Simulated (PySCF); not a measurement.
C4H12NSi (SMILES C[N][Si](C)(C)C), doublet, at a GFN2-xTB geometry. Base run: CCSD(T)/STO-3G run with PySCF.

The PySCF input:
```python
from pyscf import gto, scf, cc

mol = gto.Mole()
mol.atom = '''
    C     2.43824436   -0.04691022    0.62869756
    N     1.17068679   -0.60309348    0.42829805
    Si   -0.31001768    0.00913400   -0.08062784
    C    -0.44260366    1.86672221   -0.51881030
    C    -1.57877983   -0.40211404    1.29992099
    C    -0.84282855   -1.03397779   -1.60142623
    H     2.51482593    1.02535883    0.41460128
    H     3.16357004   -0.58734969    0.00757761
    H     2.74248209   -0.22581731    1.66763635
    H    -1.44260936    2.14979158   -0.83411788
    H     0.23929465    2.12288038   -1.32519738
    H    -0.18214287    2.48471289    0.33623948
    H    -1.41006731    0.21397465    2.17517087
    H    -2.58818281   -0.22859577    0.94491189
    H    -1.48903406   -1.44096047    1.59137729
    H    -0.23303027   -0.79659095   -2.46507262
    H    -0.73371291   -2.08945456   -1.38633192
    H    -1.88014707   -0.83649216   -1.84638366
'''
mol.basis = 'sto-3g'
mol.spin = 1
mol.verbose = 4
mol.build()

mf = scf.UHF(mol)
mf.kernel()

mycc = cc.CCSD(mf)
mycc.kernel()
et = mycc.ccsd_t()
print('E(CCSD(T)) = %.10f' % (mycc.e_tot + et))
mf.analyze()
```

Variants of this job, named by their change:

| change | ΔE vs base (mEh) | MP2 correlation (Eh) | CC correlation without the perturbative part (Eh) | basis functions | core-seconds (rough) |
|---|---|---|---|---|---|
| base | 0.000 | -0.27522 | -0.36437 | 46 | 20 |
| frozen = 11 | 27.632 | -0.25324 | -0.33716 | 46 | 6 |
| method = ccsd | 3.175 | -0.27522 | -0.36437 | 46 | 20 |
| cc.direct = True | 0.000 | -0.27522 | -0.36437 | 46 | 40 |
| frozen = 9 | 5.045 | -0.26976 | -0.35949 | 46 | 8 |
| method = mp2 | 92.325 | -0.27522 | - | 46 | 2 |
| cc.level_shift = 0.2 | 0.000 | -0.27522 | -0.36437 | 46 | 20 |
| cc.conv_tol = 1e-9 | 0.000 | -0.27522 | -0.36437 | 46 | 20 |
| frozen = 10 | 5.449 | -0.26934 | -0.35910 | 46 | 7 |
| cc.diis_space = 10 | 0.000 | -0.27522 | -0.36437 | 46 | 20 |

Open shells are given as the SCF converged; they aren't shown to be the lowest states, and a large step between rows can be another state.
